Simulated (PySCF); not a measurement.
Bonds: Si1-C2, Si1-C6, Si1-N10, Si1-N16, N10-C11, N16-C17. C2 carries H3, H4, H5; C6 carries H7, H8, H9; N10 carries H12; C11 carries H13, H14, H15; N16 carries H18; C17 carries H19, H20, H21.

Geometry: PBE0-D3(BJ)/def2-SVP; GIAO absolute shieldings from PySCF 2.14, gas phase, non-relativistic, averaged over equivalent atoms.

At wB97X-D/pcSseg-1 (196 basis functions):
```
                  atoms  σ (ppm)
                    Si1    360.1
                C11/C17    156.2
                  C2/C6    185.6
H13/H14/H15/H19/H20/H21    28.81
      H3/H4/H5/H7/H8/H9    31.49
                H12/H18    31.87
                N10/N16    242.6
```

Q: Estimate the result of repeating the calculation with PBE0/pcSseg-1.

A: 
| atoms | σ at PBE0/pcSseg-1 | change |
| --- | --- | --- |
| Si1 | 360.6 | +0.5 |
| C11/C17 | 156.2 | +0.0 |
| C2/C6 | 185.8 | +0.2 |
| H13/H14/H15/H19/H20/H21 | 28.66 | -0.15 |
| H3/H4/H5/H7/H8/H9 | 31.37 | -0.12 |
| H12/H18 | 31.72 | -0.15 |
| N10/N16 | 240.9 | -1.7 |

The largest change is at N10/N16 (nitrogen bonded to C, Si, H). Cost: 196 basis functions.

Wall times with 21 atoms in the input: PBE0/pcSseg-1 NMR shielding, 14 s; wB97X-D/pcSseg-1 NMR shielding, 15 s. They ran on 2 threads of AMD EPYC 9R45. This isn't a like-for-like benchmark. The hosts were shared with other jobs, which can slow a run.
